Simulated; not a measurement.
`OC(F)[SiH2]S` → `OC(F)S[SiH3]`  (isomerisation)

Computed with an electronic-structure code on PBE0-D4/def2-TZVP structures; ΔE is electronic, products minus reactants. CCSD(T)/CBS adds triple-zeta CCSD(T) − MP2 to the extrapolated MP2 energy (def2 sets, frozen cores). Functionals use def2-TZVPP. Each species was taken in one conformer, which may not be the lowest.

```csv
level,ΔE (kcal/mol)
ωB97X-V,5.3
MP2/CBS(def2),5.0
```

(1) What does CCSD(T)/CBS give? (Best estimate.)

Largest T1 diagnostic among the species: 0.012.

Results:

(1) Computed: +5.3 kcal/mol. The listed levels differ from it by 0.0, -0.3 kcal/mol.

In def2-TZVPP, CCSD(T) changes the Hartree–Fock value by +1.2 kcal/mol (the triples alone add −0.2 kcal/mol) and MP2 changes it by +0.9 kcal/mol.

CCSD(T)/CBS has its own doubt, a few kJ/mol and more with outer-core shells, so smaller differences from it don't rank the levels.

Wall time of a run on species here: PBE0-D4/def2-TZVP vibrational analysis, 2.7 min. It ran on 4 threads of Arm Neoverse V1. Shared host; development build.
